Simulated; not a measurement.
Reactions of CH4OSiTe, SMILES `[TeH]C1O[SiH2]1`.

Isolated molecules relaxed with PBE0-D4/def2-TZVP; ΔE leaves out vibrations. CCSD(T)/CBS is the MP2 limit (def2-TZVPP, def2-QZVPP) plus CCSD(T) − MP2 in def2-TZVPP, frozen cores. DFT in def2-TZVPP. Elements past krypton have def2 core potentials. For Sb, Te outer-core shells are correlated without core-valence functions, which leaves a few kJ/mol of doubt a bond. Each species was taken in one conformer, which may not be the lowest.

```json
{"reaction": "`[TeH]C1O[SiH2]1` + `CBO` → `CBOC1O[SiH2]1` + H₂Te", "CCSD(T)/CBS(def2) (kcal/mol)": "9.5"}
{"reaction": "`[TeH]C1O[SiH2]1` + `F[SiH2]CS` → `F[SiH2]C[TeH]` + `SC1O[SiH2]1`", "CCSD(T)/CBS(def2) (kcal/mol)": "-4.4"}
{"reaction": "`[TeH]C1O[SiH2]1` + `C=CC(=C)N` → `C=CC(=C)[TeH]` + `NC1O[SiH2]1`", "CCSD(T)/CBS(def2) (kcal/mol)": "0.9"}
{"reaction": "`[TeH]C1O[SiH2]1` + `[SiH3]C1(Cl)CC1` → `ClC1([TeH])CC1` + `[SiH3]C1O[SiH2]1`", "CCSD(T)/CBS(def2) (kcal/mol)": "2.5"}
{"reaction": "`[TeH]C1O[SiH2]1` + `[BH2][SbH][SiH3]` → `[BH2][SbH][TeH]` + `[SiH3]C1O[SiH2]1`", "CCSD(T)/CBS(def2) (kcal/mol)": "?"}
```

Task: Fill in the missing values. (An estimate is asked.)

Result: the program gave: `[TeH]C1O[SiH2]1` + `[BH2][SbH][SiH3]` → `[BH2][SbH][TeH]` + `[SiH3]C1O[SiH2]1`: -16.8 kcal/mol.

Largest T1 diagnostic: 0.015, for `[BH2][SbH][SiH3]`.

Wall times of runs on species here (3 to 12 atoms): CCSD(T)/def2-QZVPP single point, 3 s on 2 threads; PBE0-D4/def2-TZVP vibrational analysis (11 runs), 1.5 s to 3.3 min each on 2 to 4 threads. They ran on various AMD EPYC, Arm Neoverse and Intel Xeon processors (where recorded). Some hosts were shared, and the program was a development build.
